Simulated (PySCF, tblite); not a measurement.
Species: C6H16OSi2.
Structure used (GFN2-xTB), in Å, numbered top down from 1:
```xyz
25
C6H16OSi2 angstrom
C     -3.429   -0.514   -0.573
C     -2.054   -1.158   -0.709
Si    -0.655   -0.106    0.043
C     -0.447    1.560   -0.854
C     -0.885    0.163    1.914
O      0.698   -1.012   -0.183
Si     2.315   -1.086   -0.154
C      3.326    0.137    0.849
C      3.362    0.378   -0.687
H     -4.201   -1.150   -1.005
H     -3.672   -0.347    0.473
H     -3.455    0.445   -1.084
H     -2.074   -2.138   -0.229
H     -1.851   -1.340   -1.765
H     -0.129    1.412   -1.882
H      0.304    2.176   -0.367
H     -1.372    2.126   -0.872
H     -1.097   -0.773    2.424
H      0.014    0.578    2.359
H     -1.703    0.845    2.125
H      2.644   -2.477   -0.362
H      4.272   -0.144    1.291
H      2.846    0.916    1.428
H      2.904    1.298   -1.024
H      4.329    0.235   -1.150
```

Level of theory: PBE0/pcSseg-1 in PySCF (dipole) on a GFN2-xTB geometry, gas phase.

Take the most abundant isotopes and a rigid rotor. The values belong to one conformer with, in the numbering `[CH3:1][CH2:2][Si:3]([CH3:4])([CH3:5])[O:6][SiH:7]1[CH2:8][CH2:9]1`, C1–C2–Si3–C4 -64°, C2–Si3–O6–Si7 168°, Si3–O6–Si7–C8 21°.

Task: What are A, B and C (GHz)?

Result: Ia = 229.02, Ib = 850.41, Ic = 864.72 u·Å²; 505379 MHz·u·Å²/I gives 2207, 594.3 and 584.4 MHz, that is A = 2.2067, B = 0.5943, C = 0.5844 GHz.

Task: Classify the top.

Result: A near-prolate asymmetric top: κ = (2 × 594.3 − 2207 − 584.4)/(2207 − 584.4) = -0.99.

Task: What does the inertial defect say?

Result: Not planar: Δ = Ic − Ia − Ib = -214.70 u·Å². For a rigid frame Δ = −2 Σ m c², so Σ m c² = 107.35 u·Å² lies off the ab plane: 32.26 from hydrogen and 75.10 from heavier atoms. The atom farthest from that plane is 2.53 Å away.

Task: Which lines would a microwave search look for?

Result: The dipole components are |μa| = 0.61 D, |μb| = 0.47 D, |μc| = 0.04 D. The squared components, which scale the intensities, stand as 1.00 : 0.59 : 0.00 (a : b : c). Some lines, for components of 0.1 D or more:

```csv
type,branch,"J(Ka,Kc)",MHz,lower level (cm⁻¹)
b,R,"2(0,2) ← 1(1,1)",745,0.093
b,Q,"1(1,0) ← 1(0,1)",1622,0.039
b,Q,"3(1,2) ← 3(0,3)",1647,0.236
b,R,"3(0,3) ← 2(1,2)",1933,0.171
a,R,"2(1,2) ← 1(1,1)",2348,0.093
a,R,"2(0,2) ← 1(0,1)",2357,0.039
a,R,"2(1,1) ← 1(1,0)",2367,0.093
b,R,"1(1,1) ← 0(0,0)",2791,0.000
a,R,"3(0,3) ← 2(0,2)",3536,0.118
a,R,"3(2,1) ← 2(2,0)",3536,0.334
a,R,"3(1,2) ← 2(1,1)",3551,0.172
b,R,"2(1,2) ← 1(0,1)",3960,0.039
b,Q,"3(2,1) ← 3(1,2)",4823,0.291
b,Q,"2(2,1) ← 2(1,2)",4867,0.171
b,Q,"3(2,2) ← 3(1,3)",4881,0.289
b,R,"3(1,3) ← 2(0,2)",5124,0.118
b,R,"2(2,1) ← 1(1,0)",7204,0.093
b,R,"2(2,0) ← 1(1,1)",7214,0.093
b,Q,"3(3,1) ← 3(2,2)",8087,0.452
b,R,"3(3,1) ← 2(2,0)",11623,0.334
b,R,"3(3,0) ← 2(2,1)",11623,0.334
```

Task: Estimate the classical rotational partition function at 10 K, 25 K and 100 K.

Result: Point group C1, symmetry number σ = 1; q = (√π/σ)·√((kT/h)³/(ABC)), k/h = 20836.6 MHz/K: 6090 at 10 K, 24100 at 25 K, 193000 at 100 K.

Its GFN2-xTB frequencies are all real (lowest 16 cm⁻¹). These are rigid-rotor constants of the computed structure; measured ground-state constants (B0) also hold zero-point vibration. A rigid rotor knows nothing of internal rotation, which can split or shift real lines.

One of the runs behind this, the PBE0/pcSseg-1 NMR shielding run (25 atoms in its input), took 61 s on one thread (processor not recorded).
